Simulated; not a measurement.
One start relaxed at several levels (unnamed code in cc-pVDZ; correlated levels with the program's default frozen cores; the program runs unrestricted): [SH2]+, start shape: linear.

```xyz
3

S      0.0000     0.0000     0.0000
H      0.0000     0.0000     1.3117
H      0.0000     0.0000    -1.3117
```
Charge +1, spin multiplicity 2.

FCI started from a stationary point reached with frozen-core CCSD(T)/cc-pVDZ. The start has about D∞h symmetry, which a relaxation tends to keep; saddle points are then followed down their imaginary modes, and whether a run stops on one can hang on numerical noise. Bonds are judged by distance (1.2 times the sum of covalent radii, 1.32 for bridging hydrogen, 1.5 where pieces are held stiffly; atoms across a flat four-ring of two O, N, S or halogen bridges, and doubly bridged s-block atoms, are not joined).

The multiplicity alone is fixed; the levels may sit in different spatial states.

| level | first stationary point | lowering from it (kcal/mol) | final structure | point group | S–H bonds (Å) | lowest mode (cm⁻¹) | rough cost (core-s, shared machine) |
|---|---|---|---|---|---|---|---|
| HF | saddle of order 2, 1850i, 1241i cm⁻¹ | 71.0 | same bonds, bent, 95° | C2v | 1.354 | 1274 | 7 |
| PBE | saddle of order 2, 1588i, 988i cm⁻¹ | 62.1 | same bonds, bent, 93° | C2v | 1.388 | 1117 | 10 |
| MP2 | saddle of order 2, 1691i, 1159i cm⁻¹ | 66.9 | same bonds, bent, 94° | C2v | 1.365 | 1192 | 10 |
| CCSD(T) | saddle of order 2, 1783i, 1135i cm⁻¹ | 67.4 | same bonds, bent, 93° | C2v | 1.372 | 1179 | 40 |
| FCI | saddle of order 2, 1785i, 1135i cm⁻¹ | 67.4 | same bonds, bent, 93° | C2v | 1.372 | 1177 | 2000 (from a pre-relaxed start) |

At the first point: The multiplicity was held at 2; other spin states were not compared, and one may lie lower.
HF: At the end point <S²> = 0.76.
HF, PBE, MP2, CCSD(T): At the first point: This linear structure has bending modes that are not degenerate, as happens for one component of a Π or Δ state; one real determinant describes such a state only in part.
PBE: At the end point <S²> = 0.75.
MP2, CCSD(T): At the end point <S²> of the reference = 0.76.
FCI: Full CI is exact only within this basis and frozen core, and gives the lowest state of the symmetry of its starting determinant.
FCI: At the first point: This linear structure has bending modes that are not degenerate, as happens for one component of a Π or Δ state.
